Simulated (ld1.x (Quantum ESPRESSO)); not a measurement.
Cutoff test, dysprosium, RRKJ

ld1.x (Quantum ESPRESSO) 7.5 input, shortened:

```
&input
   title='Dy', zed=66., rel=1, dft='PBESOL', iswitch=3,
   config='[Xe] 4f9 5d1 6s0 6p0'
 /
 &inputp
   pseudotype=2, tm=.false., rho0=0.005, lloc=-1, rcloc=1.85,
   nlcc=.true., rcore=1.55
 /
3
5S  1  0   2.00   0.00  2.05  2.05  0.0
5P  2  1   6.00   0.00  2.25  2.25  0.0
5D  3  2   1.00   0.00  2.95  2.95  0.0
 &test
   configts(1)='5s2 5p6 5d1 6s0 6p0'
 /
```

The pseudo-atom Hamiltonian at the reference potential is diagonalised in spherical Bessel functions j_l(qr) that vanish at 20 bohr, with q² up to the cutoff. All-electron valence levels (Ry): 5s -4.9187, 6s -1.1226, 5p -3.1266, 6p -0.7888, 5d -1.1124.

Problem. How do the lowest levels (Ry) of each channel move with the cutoff, and are there ghosts?

Solution.

```
cutoff (Ry)     s #1     s #2     p #1     p #2     d #1     f #1     f #2  Σ f·Δε (mRy)
          8  -4.3637  -1.0172  -2.9928  -0.7605  -1.0363  -0.3154  -0.1757        1988.9
         10  -4.4462  -1.0285  -3.0789  -0.7789  -1.0807  -0.3163  -0.1765        1263.0
         12  -4.5531  -1.0458  -3.1139  -0.7881  -1.1027  -0.3170  -0.1771         817.2
         15  -4.6604  -1.0647  -3.1256  -0.7926  -1.1104  -0.3176  -0.1776         524.6
         18  -4.7900  -1.0891  -3.1261  -0.7932  -1.1123  -0.3178  -0.1777         260.7
         21  -4.8476  -1.1007  -3.1261  -0.7933  -1.1124  -0.3179  -0.1779         145.2
         30  -4.9098  -1.1143  -3.1266  -0.7933  -1.1124  -0.3180  -0.1780          18.1
         35  -4.9173  -1.1162  -3.1266  -0.7934  -1.1124  -0.3181  -0.1780           3.1
         40  -4.9186  -1.1166  -3.1266  -0.7934  -1.1124  -0.3181  -0.1780           0.4
         45  -4.9187  -1.1166  -3.1266  -0.7934  -1.1124  -0.3181  -0.1780           0.1
         50  -4.9187  -1.1166  -3.1266  -0.7934  -1.1124  -0.3181  -0.1780           0.1
        400  -4.9187  -1.1166  -3.1266  -0.7934  -1.1124  -0.3181  -0.1780           0.0
```

Result: no extra level below or beside the all-electron valence levels (s, p, d, f tested); 10 mRy is reached at 35 Ry and 1 mRy at 40 Ry.

Time and hardware: the run behind this took 3.1 s (wall time) on one thread (processor not recorded).
